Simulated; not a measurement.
**Nudged elastic band run: ClH3Sn**

Input file:

```yaml
crystal:
  periodic: [false, false, false]
  atoms:
    - { symbol: Sn, position_ang: [0.325113, 0.0, 0.072252] }
    - { symbol: Cl, position_ang: [0.72448, 0.0, 2.394558] }
    - { symbol: H, position_ang: [1.872145, 0.0, -0.665441] }
    - { symbol: H, position_ang: [-0.56457, 1.426532, -0.266485] }
    - { symbol: H, position_ang: [-0.56457, -1.426532, -0.266485] }
basis:
  gaussian: { orbitals: def2-TZVP }
hamiltonian:
  xc: pbe
neb:
  order_check: false
  images: 9
  f_tol: 0.03
  max_iterations: 60
  initial_path: linear
  final_atoms:
    - { symbol: Sn, position_ang: [-0.19386706, 0.0, -0.94086961] }
    - { symbol: Cl, position_ang: [1.50084287, 0.0, 1.4468033] }
    - { symbol: H, position_ang: [2.65029211, 0.0, 0.85412573] }
    - { symbol: H, position_ang: [-1.08233496, 1.269979, -0.04583021] }
    - { symbol: H, position_ang: [-1.08233496, -1.269979, -0.04583021] }
```

Launched with:

```bash
$ dft run input.yaml --threads 2 --pin off --max-ram 3072MiB --backend cpu --events-out ev --progress --plain --runs-dir out
```

Output, in part (warnings, iteration lines, the closing report on the highest movable image, with atoms numbered from 0):

```
NEB end point (image 0): max|allowed force component| = 1.391e-2 eV/Å (the criterion of neb.relax_end_points is 1.000e-2)
NEB end point (image 10): max|allowed force component| = 1.833e-2 eV/Å (the criterion of neb.relax_end_points is 1.000e-2)
NEB iter   1: max|band force component| = 3.617e0 eV/Å  barrier→ = 2.9030 eV  barrier← = 1.5544 eV  Δτ_max = 0.2000 Å  (417 SCF iters)
NEB iter   2: max|band force component| = 2.098e0 eV/Å  barrier→ = 2.0708 eV  barrier← = 0.7223 eV  Δτ_max = 0.2000 Å  (298 SCF iters)
NEB iter   3: max|band force component| = 4.313e0 eV/Å  barrier→ = 1.7704 eV  barrier← = 0.4218 eV  Δτ_max = 0.1003 Å  (277 SCF iters)
NEB iter   4: max|band force component| = 6.166e-1 eV/Å  barrier→ = 1.7295 eV  barrier← = 0.3810 eV  Δτ_max = 0.0894 Å  (262 SCF iters)
NEB iter   5: max|band force component| = 1.844e-1 eV/Å  barrier→ = 1.7236 eV  barrier← = 0.3750 eV  CI = image 5  Δτ_max = 0.0374 Å  (256 SCF iters)
NEB iter   6: max|band force component| = 1.185e-1 eV/Å  barrier→ = 1.7288 eV  barrier← = 0.3803 eV  CI = image 5  Δτ_max = 0.0077 Å  (263 SCF iters)
NEB iter   7: max|band force component| = 1.689e-2 eV/Å  barrier→ = 1.7287 eV  barrier← = 0.3801 eV  CI = image 5  Δτ_max = 0.0000 Å  (496 SCF iters)
Total energy: -18396.83705535 eV, -676.0712919599 hartree
Atom 0 at     0.154525    -0.000001    -0.442608 Å, force     0.002319     0.000000     0.007084 eV/Å
Atom 1 at     1.550751     0.000000     1.859993 Å, force     0.004250    -0.000000    -0.000318 eV/Å
Atom 2 at     1.863043     0.000000     0.201643 Å, force    -0.006406     0.000000    -0.000361 eV/Å
Atom 3 at    -0.887861     1.368930    -0.175314 Å, force    -0.000082     0.000622    -0.003202 eV/Å
Atom 4 at    -0.887861    -1.368929    -0.175315 Å, force    -0.000082    -0.000622    -0.003202 eV/Å
Dipole moment:    -0.147690     0.000000    -0.461850 e Å
```

The run converged. Another band between the same ends (9 images) ends at a top of the same energy, where a vibrational analysis finds 1 clearly imaginary mode. The orbitals stay closed-shell, which can raise the energy where a bond breaks towards radicals; this wasn't checked here.

Final band (atoms are numbered from 1 in the order of the input):

```
image  path coordinate (Å)  energy (eV)  Sn1–Cl2 (Å)  Sn1–H3 (Å)  Cl2–H3 (Å)
    0                 0.00         0.00         2.36        1.71        3.27
    1                 0.30         0.09         2.36        1.70        2.99
    2                 0.60         0.37         2.38        1.69        2.66
    3                 0.90         0.90         2.45        1.69        2.32
    4                 1.20         1.48         2.57        1.72        2.00
    5                 1.50         1.73         2.69        1.83        1.69
    6                 1.79         1.58         2.83        2.05        1.42
    7                 2.08         1.47         2.98        2.38        1.32
    8                 2.36         1.42         2.98        2.72        1.30
    9                 2.65         1.37         2.94        3.04        1.29
   10                 2.93         1.35         2.93        3.36        1.29
```

The run took 91 s on 2 threads of Arm Neoverse V1, on a shared host, peak memory 0.16 GiB.
